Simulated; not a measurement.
**Molecular dynamics of CH4FNO2Si**

The input (input.yaml):

```yaml
crystal:
  periodic: [false, false, false]
  atoms:
    - { symbol: "N", position_ang: [-0.027621, -1.849289, -0.283323] }
    - { symbol: C, position_ang: [-0.552614, -0.430821, -0.138271] }
    - { symbol: F, position_ang: [-1.944416, -0.504929, -0.163557] }
    - { symbol: O, position_ang: [-0.024127, 0.451685, -1.213998] }
    - { symbol: Si, position_ang: [0.512215, 1.561062, 0.024668] }
    - { symbol: O, position_ang: [-0.087766, 0.310566, 1.084328] }
    - { symbol: H, position_ang: [0.974615, -1.815279, 0.061856] }
    - { symbol: H, position_ang: [-0.529415, -2.405787, 0.468229] }
    - { symbol: H, position_ang: [-0.181948, 2.83623, 0.083498] }
    - { symbol: H, position_ang: [1.944378, 1.795464, 0.079471] }
magnetization:
  spin_polarized: true
basis:
  gaussian: { orbitals: STO-3G }
hamiltonian:
  xc: b3lyp
md:
  timestep: 0.25
  n_steps: 217
  ensemble: nvt_langevin
  temperature: 1500.0
  initial_velocities: maxwell_boltzmann
  seed: 916038
  friction: 0.02
  masses: [{ species: H, mass: 2.014 }]
```

Launched with:

```bash
$ dft run input.yaml --threads 1 --pin off --max-ram 2048MiB --backend cpu --events-out ev --progress --plain --runs-dir out
```

It starts from a relaxed structure.

Output, in part (one step line in 3, the closing report, with atoms numbered from 0):

```
md step     0: t =     0.00 fs  T =  1350.0 K  F+E_penalty+E_count = -17060.33172810 eV  E_kin = 1.745010 eV  (25 SCF iters)
md step     3: t =     0.75 fs  T =  1301.9 K  F+E_penalty+E_count = -17060.21970286 eV  E_kin = 1.682797 eV  (29 SCF iters)
md step     6: t =     1.50 fs  T =  1038.9 K  F+E_penalty+E_count = -17059.91378908 eV  E_kin = 1.342941 eV  (27 SCF iters)
md step     9: t =     2.25 fs  T =   818.3 K  F+E_penalty+E_count = -17059.57095837 eV  E_kin = 1.057699 eV  (27 SCF iters)
md step    12: t =     3.00 fs  T =   899.0 K  F+E_penalty+E_count = -17059.51452586 eV  E_kin = 1.162046 eV  (22 SCF iters)
md step    15: t =     3.75 fs  T =  1165.9 K  F+E_penalty+E_count = -17059.73354268 eV  E_kin = 1.507039 eV  (28 SCF iters)
md step    18: t =     4.50 fs  T =  1452.9 K  F+E_penalty+E_count = -17059.93199882 eV  E_kin = 1.878004 eV  (25 SCF iters)
md step    21: t =     5.25 fs  T =  1541.2 K  F+E_penalty+E_count = -17059.88952374 eV  E_kin = 1.992174 eV  (28 SCF iters)
md step    24: t =     6.00 fs  T =  1473.2 K  F+E_penalty+E_count = -17059.63329900 eV  E_kin = 1.904323 eV  (29 SCF iters)
md step    27: t =     6.75 fs  T =  1135.5 K  F+E_penalty+E_count = -17059.25394410 eV  E_kin = 1.467691 eV  (29 SCF iters)
md step    30: t =     7.50 fs  T =   845.8 K  F+E_penalty+E_count = -17058.89798920 eV  E_kin = 1.093305 eV  (23 SCF iters)
md step    33: t =     8.25 fs  T =   663.8 K  F+E_penalty+E_count = -17058.64867802 eV  E_kin = 0.858056 eV  (23 SCF iters)
md step    36: t =     9.00 fs  T =   628.0 K  F+E_penalty+E_count = -17058.55338950 eV  E_kin = 0.811797 eV  (23 SCF iters)
md step    39: t =     9.75 fs  T =   788.3 K  F+E_penalty+E_count = -17058.62254782 eV  E_kin = 1.018974 eV  (23 SCF iters)
md step    42: t =    10.50 fs  T =   895.2 K  F+E_penalty+E_count = -17058.80400426 eV  E_kin = 1.157080 eV  (22 SCF iters)
md step    45: t =    11.25 fs  T =  1092.3 K  F+E_penalty+E_count = -17059.02087729 eV  E_kin = 1.411901 eV  (28 SCF iters)
md step    48: t =    12.00 fs  T =  1348.4 K  F+E_penalty+E_count = -17059.20861686 eV  E_kin = 1.742967 eV  (28 SCF iters)
md step    51: t =    12.75 fs  T =  1425.7 K  F+E_penalty+E_count = -17059.26617986 eV  E_kin = 1.842878 eV  (28 SCF iters)
md step    54: t =    13.50 fs  T =  1268.4 K  F+E_penalty+E_count = -17059.11541999 eV  E_kin = 1.639503 eV  (28 SCF iters)
md step    57: t =    14.25 fs  T =  1092.8 K  F+E_penalty+E_count = -17058.81145073 eV  E_kin = 1.412528 eV  (29 SCF iters)
md step    60: t =    15.00 fs  T =   915.5 K  F+E_penalty+E_count = -17058.53114211 eV  E_kin = 1.183325 eV  (22 SCF iters)
md step    63: t =    15.75 fs  T =   887.2 K  F+E_penalty+E_count = -17058.57371689 eV  E_kin = 1.146795 eV  (24 SCF iters)
md step    66: t =    16.50 fs  T =  1081.9 K  F+E_penalty+E_count = -17058.83787165 eV  E_kin = 1.398428 eV  (29 SCF iters)
md step    69: t =    17.25 fs  T =  1262.1 K  F+E_penalty+E_count = -17059.09353857 eV  E_kin = 1.631357 eV  (28 SCF iters)
md step    72: t =    18.00 fs  T =  1331.0 K  F+E_penalty+E_count = -17059.13493000 eV  E_kin = 1.720486 eV  (29 SCF iters)
md step    75: t =    18.75 fs  T =  1245.2 K  F+E_penalty+E_count = -17059.00529184 eV  E_kin = 1.609592 eV  (29 SCF iters)
md step    78: t =    19.50 fs  T =  1043.1 K  F+E_penalty+E_count = -17058.79840725 eV  E_kin = 1.348296 eV  (27 SCF iters)
md step    81: t =    20.25 fs  T =   899.6 K  F+E_penalty+E_count = -17058.59260704 eV  E_kin = 1.162802 eV  (23 SCF iters)
md step    84: t =    21.00 fs  T =   828.7 K  F+E_penalty+E_count = -17058.44174878 eV  E_kin = 1.071149 eV  (25 SCF iters)
md step    87: t =    21.75 fs  T =   748.8 K  F+E_penalty+E_count = -17058.34315285 eV  E_kin = 0.967872 eV  (25 SCF iters)
md step    90: t =    22.50 fs  T =   791.3 K  F+E_penalty+E_count = -17058.28913064 eV  E_kin = 1.022833 eV  (24 SCF iters)
md step    93: t =    23.25 fs  T =   895.2 K  F+E_penalty+E_count = -17058.31000153 eV  E_kin = 1.157128 eV  (25 SCF iters)
md step    96: t =    24.00 fs  T =   998.4 K  F+E_penalty+E_count = -17058.40705696 eV  E_kin = 1.290547 eV  (26 SCF iters)
md step    99: t =    24.75 fs  T =  1079.9 K  F+E_penalty+E_count = -17058.55803951 eV  E_kin = 1.395848 eV  (27 SCF iters)
md step   102: t =    25.50 fs  T =  1162.6 K  F+E_penalty+E_count = -17058.71640538 eV  E_kin = 1.502819 eV  (31 SCF iters)
md step   105: t =    26.25 fs  T =  1186.8 K  F+E_penalty+E_count = -17058.79151910 eV  E_kin = 1.534026 eV  (31 SCF iters)
md step   108: t =    27.00 fs  T =  1245.8 K  F+E_penalty+E_count = -17058.74429814 eV  E_kin = 1.610355 eV  (31 SCF iters)
md step   111: t =    27.75 fs  T =  1170.8 K  F+E_penalty+E_count = -17058.57015522 eV  E_kin = 1.513380 eV  (31 SCF iters)
md step   114: t =    28.50 fs  T =   919.5 K  F+E_penalty+E_count = -17058.38484422 eV  E_kin = 1.188515 eV  (25 SCF iters)
md step   117: t =    29.25 fs  T =   933.6 K  F+E_penalty+E_count = -17058.40015600 eV  E_kin = 1.206732 eV  (25 SCF iters)
md step   120: t =    30.00 fs  T =  1033.7 K  F+E_penalty+E_count = -17058.63961919 eV  E_kin = 1.336183 eV  (31 SCF iters)
md step   123: t =    30.75 fs  T =  1185.1 K  F+E_penalty+E_count = -17058.93902921 eV  E_kin = 1.531852 eV  (31 SCF iters)
md step   126: t =    31.50 fs  T =  1408.3 K  F+E_penalty+E_count = -17059.17703697 eV  E_kin = 1.820431 eV  (31 SCF iters)
md step   129: t =    32.25 fs  T =  1454.4 K  F+E_penalty+E_count = -17059.26134391 eV  E_kin = 1.879915 eV  (30 SCF iters)
md step   132: t =    33.00 fs  T =  1462.0 K  F+E_penalty+E_count = -17059.23192108 eV  E_kin = 1.889804 eV  (30 SCF iters)
md step   135: t =    33.75 fs  T =  1467.0 K  F+E_penalty+E_count = -17059.17840699 eV  E_kin = 1.896221 eV  (30 SCF iters)
md step   138: t =    34.50 fs  T =  1490.8 K  F+E_penalty+E_count = -17059.12689253 eV  E_kin = 1.927012 eV  (30 SCF iters)
md step   141: t =    35.25 fs  T =  1469.4 K  F+E_penalty+E_count = -17059.11068594 eV  E_kin = 1.899407 eV  (31 SCF iters)
md step   144: t =    36.00 fs  T =  1552.4 K  F+E_penalty+E_count = -17059.14754527 eV  E_kin = 2.006659 eV  (31 SCF iters)
md step   147: t =    36.75 fs  T =  1571.3 K  F+E_penalty+E_count = -17059.21679427 eV  E_kin = 2.031031 eV  (30 SCF iters)
md step   150: t =    37.50 fs  T =  1712.8 K  F+E_penalty+E_count = -17059.31620006 eV  E_kin = 2.214002 eV  (31 SCF iters)
md step   153: t =    38.25 fs  T =  1711.6 K  F+E_penalty+E_count = -17059.39781274 eV  E_kin = 2.212410 eV  (30 SCF iters)
md step   156: t =    39.00 fs  T =  1642.2 K  F+E_penalty+E_count = -17059.43415751 eV  E_kin = 2.122667 eV  (30 SCF iters)
md step   159: t =    39.75 fs  T =  1581.1 K  F+E_penalty+E_count = -17059.38733985 eV  E_kin = 2.043767 eV  (30 SCF iters)
md step   162: t =    40.50 fs  T =  1389.6 K  F+E_penalty+E_count = -17059.26301453 eV  E_kin = 1.796187 eV  (30 SCF iters)
md step   165: t =    41.25 fs  T =  1216.6 K  F+E_penalty+E_count = -17059.11745933 eV  E_kin = 1.572619 eV  (30 SCF iters)
md step   168: t =    42.00 fs  T =  1167.0 K  F+E_penalty+E_count = -17059.05576976 eV  E_kin = 1.508529 eV  (30 SCF iters)
md step   171: t =    42.75 fs  T =  1103.8 K  F+E_penalty+E_count = -17059.06818954 eV  E_kin = 1.426792 eV  (30 SCF iters)
md step   174: t =    43.50 fs  T =  1092.6 K  F+E_penalty+E_count = -17059.05221362 eV  E_kin = 1.412345 eV  (30 SCF iters)
md step   177: t =    44.25 fs  T =  1337.0 K  F+E_penalty+E_count = -17058.99184977 eV  E_kin = 1.728211 eV  (29 SCF iters)
md step   180: t =    45.00 fs  T =  1291.2 K  F+E_penalty+E_count = -17058.94673190 eV  E_kin = 1.669017 eV  (29 SCF iters)
md step   183: t =    45.75 fs  T =  1308.8 K  F+E_penalty+E_count = -17058.94137959 eV  E_kin = 1.691800 eV  (29 SCF iters)
md step   186: t =    46.50 fs  T =  1413.6 K  F+E_penalty+E_count = -17058.91853927 eV  E_kin = 1.827244 eV  (29 SCF iters)
md step   189: t =    47.25 fs  T =  1360.6 K  F+E_penalty+E_count = -17058.86468042 eV  E_kin = 1.758658 eV  (30 SCF iters)
md step   192: t =    48.00 fs  T =  1209.5 K  F+E_penalty+E_count = -17058.76676827 eV  E_kin = 1.563432 eV  (29 SCF iters)
md step   195: t =    48.75 fs  T =  1110.0 K  F+E_penalty+E_count = -17058.64301053 eV  E_kin = 1.434785 eV  (30 SCF iters)
md step   198: t =    49.50 fs  T =  1018.5 K  F+E_penalty+E_count = -17058.54532277 eV  E_kin = 1.316560 eV  (30 SCF iters)
md step   201: t =    50.25 fs  T =   929.4 K  F+E_penalty+E_count = -17058.48988133 eV  E_kin = 1.201373 eV  (30 SCF iters)
md step   204: t =    51.00 fs  T =   923.1 K  F+E_penalty+E_count = -17058.50220520 eV  E_kin = 1.193151 eV  (31 SCF iters)
md step   207: t =    51.75 fs  T =  1015.9 K  F+E_penalty+E_count = -17058.58365386 eV  E_kin = 1.313097 eV  (31 SCF iters)
md step   210: t =    52.50 fs  T =  1039.6 K  F+E_penalty+E_count = -17058.65385907 eV  E_kin = 1.343804 eV  (30 SCF iters)
md step   213: t =    53.25 fs  T =   956.6 K  F+E_penalty+E_count = -17058.68413105 eV  E_kin = 1.236529 eV  (31 SCF iters)
md step   216: t =    54.00 fs  T =   997.5 K  F+E_penalty+E_count = -17058.71082786 eV  E_kin = 1.289428 eV  (31 SCF iters)
md step   217: t =    54.25 fs  T =  1046.8 K  F+E_penalty+E_count = -17058.71493221 eV  E_kin = 1.353117 eV  (29 SCF iters)
Total energy: -17058.71510459 eV, -626.8962172813 hartree
Atom 0 at     0.023006    -1.752607    -0.501991 Å, force    -4.606815    -0.996385    -2.552699 eV/Å
Atom 1 at    -0.585050    -0.313594    -0.412046 Å, force    -0.517534    -0.669871     3.908712 eV/Å
Atom 2 at    -2.044703    -0.424335    -0.271535 Å, force     2.409770     0.264685    -0.787441 eV/Å
Atom 3 at    -0.117651     0.721033    -1.287667 Å, force     0.277937     2.288437    -2.115325 eV/Å
Atom 4 at     0.536705     1.688969     0.130147 Å, force     2.592159    -0.904035     0.890887 eV/Å
Atom 5 at     0.024201     0.232861     0.829848 Å, force    -1.734885    -1.456725     1.876417 eV/Å
Atom 6 at     0.602938    -1.788724     0.325363 Å, force     1.584651     0.199387     2.321981 eV/Å
Atom 7 at    -0.879962    -2.364961    -0.176471 Å, force     2.192440     1.290449    -0.894408 eV/Å
Atom 8 at     0.270056     2.921697     0.963435 Å, force    -0.723145    -0.543697    -1.374811 eV/Å
Atom 9 at     2.050396     1.558267     0.407762 Å, force    -1.474578     0.527754    -1.273312 eV/Å
Dipole moment:     0.007030     0.419017     0.239489 e Å
```

The run went to its last step. The mean temperature of the second half is 15 % below the set value. A run of 0.054 ps of so small a system gives no equilibrium averages. Limits of this set-up: minimal basis.

The same pairs are bonded in the first frame and the last. Pairs count as bonded within 1.25 times the sum of covalent radii (0.12 Å more for H–H).

Last frame:

```xyz
10
Properties=species:S:1:pos:R:3
N 0.023 -1.753 -0.502
C -0.585 -0.314 -0.412
F -2.045 -0.424 -0.272
O -0.118 0.721 -1.288
Si 0.537 1.689 0.130
O 0.024 0.233 0.830
H 0.603 -1.789 0.325
H -0.880 -2.365 -0.176
H 0.270 2.922 0.963
H 2.050 1.558 0.408
```

The run took 17 min on 1 CPU thread of a shared host.
